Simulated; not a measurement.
C6H24NiO6³⁺, that is [Ni(MeOH)6]2+ with one electron fewer. The state is a quartet with charge 3. Geometry PBE-D4/def2-SVP, that of the charge +2 triplet; atoms count from 1.

```xyz
37

Ni   -0.019    0.302    0.117
O     0.767   -0.621   -1.566
C     1.785   -1.654   -1.505
H     0.940   -0.061   -2.348
H     1.865   -2.154   -2.489
H     1.451   -2.391   -0.754
H     2.767   -1.235   -1.209
O    -1.020    1.346    1.636
C    -2.091    0.810    2.454
H    -0.463    1.930    2.188
H    -1.701    0.145    3.254
H    -2.761    0.245    1.781
H    -2.664    1.637    2.918
O     1.725    0.049    1.214
C     2.151   -1.015    2.100
H     2.169    0.883    1.464
H     3.254   -1.119    2.066
H     1.691   -1.947    1.729
H     1.826   -0.826    3.144
O    -1.775    0.709   -0.911
C    -2.118    0.543   -2.308
H    -2.296    1.441   -0.527
H    -3.211    0.400   -2.416
H    -1.601   -0.366   -2.662
H    -1.796    1.418   -2.911
O    -0.681   -1.571    0.710
C    -1.613   -2.366   -0.070
H    -0.880   -1.702    1.658
H    -1.627   -3.404    0.315
H    -1.239   -2.373   -1.109
H    -2.633   -1.934   -0.041
O     0.835    2.173   -0.280
C     1.963    2.407   -1.161
H     0.213    2.923   -0.359
H     1.655    2.412   -2.228
H     2.689    1.593   -0.980
H     2.441    3.376   -0.918
```

Single mean-field runs in def2-TZVP are fitted with def2-universal-jkfit.

(1) Estimate the Mulliken populations of the heavy atoms from the PBE0/def2-TZVP orbitals of the program.

(2) Where does the spin sit?

(3) And the Mayer bond orders between heavy atoms (over 0.3)?

## Answers

(1) 
```
atom  charge (e)  spin (α − β)  d electrons
 Ni1        0.74          1.90         8.25
  O2       -0.39          0.15            –
  C3       -0.25          0.02            –
  O8       -0.42          0.06            –
  C9       -0.28          0.00            –
 O14       -0.35          0.20            –
 C15       -0.25          0.02            –
 O20       -0.35          0.20            –
 C21       -0.25          0.02            –
 O26       -0.39          0.16            –
 C27       -0.25          0.02            –
 O32       -0.42          0.06            –
 C33       -0.28          0.00            –
```
Mulliken values depend strongly on the basis.

(2) Summed by element: Ni 1.90, O 0.82, C 0.09, H 0.19, of 3 unpaired in all. Largest on single atoms: Ni1 1.90, O20 0.20, O14 0.20.

(3) Ni1–O2 0.41 (2.07 Å); Ni1–O8 0.42 (2.10 Å); Ni1–O14 0.43 (2.08 Å); Ni1–O20 0.43 (2.07 Å); Ni1–O26 0.41 (2.07 Å); Ni1–O32 0.42 (2.10 Å); O2–C3 0.85 (1.45 Å); O8–C9 0.84 (1.45 Å); O14–C15 0.86 (1.45 Å); O20–C21 0.86 (1.45 Å); O26–C27 0.85 (1.45 Å); O32–C33 0.84 (1.45 Å).
